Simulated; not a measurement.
## Which method gave which barrier?

Saddle point of CH$_{7}$BFN, singlet (CH₆BN ([BH2][NH][CH3]) + HF → CH₅N ([CH3][NH2]) + BH₂F ([BH2][F]) (still joined by a long B–N bond); bonds formed: B1–F7, N2–H6; bonds broken: H6–F7; bonds weakened to dative contacts: B1–N2), PBE0-D4/def2-TZVP structure:

```
11
angstrom
B -0.3537 1.2117 -0.1698
N -0.0586 -0.0867 0.5152
C -0.1018 -1.3532 -0.2038
H -0.8553 2.0682 0.4928
H -0.4854 1.1757 -1.3558
H 1.1393 0.6269 0.4421
F 1.4365 1.5717 0.0221
H -0.4050 -0.1666 1.4607
H 0.3629 -1.2219 -1.1810
H 0.4481 -2.1257 0.3377
H -1.1271 -1.7000 -0.3602
```

Computed with an electronic-structure code (basis: def2-TZVPP, with def2-QZVPP for the basis limit); correlated methods freeze the cores. Extrapolation: Hartree–Fock as exp(−7.88 √X), correlation as X^−2.97. Four methods, as single points on the PBE0-D4 structures, gave these electronic barriers from the start structure: 29.4, 57.6, 71.7, 108.4 kJ/mol.

Problem. The methods were, in alphabetical order, CCSD(T), HF, r2SCAN-D4, SPW92. Which gave which? (Judge from chemistry; the calculation decides.)

Solution. The calculation gives: SPW92 29.4; r2SCAN-D4 57.6; CCSD(T) 71.7; HF 108.4 kJ/mol. For comparison, CCSD(T) at an estimated basis limit (MP2 extrapolated from triple and quadruple zeta, plus CCSD(T) − MP2 in triple zeta) gives 74.3 kJ/mol.

The T1 diagnostic stays at or below 0.012.

Steps of this kind, hydrogen fluoride cutting a network bond, underlie vapour etching and the fluorination step of atomic layer etching.

Labels in which every atom is bracketed show which atoms are joined, not bond orders.

For scale, one of the runs: CCSD(T)/def2-TZVPP, 222 basis functions, launched by `dft run in.yaml --threads 4 --pin off --events-out ev --progress --plain --max-ram 9574MiB`. Time: 90 s of wall clock on 4 CPU threads of an Intel Xeon; the host was shared. Peak host memory: 3.8 GiB.
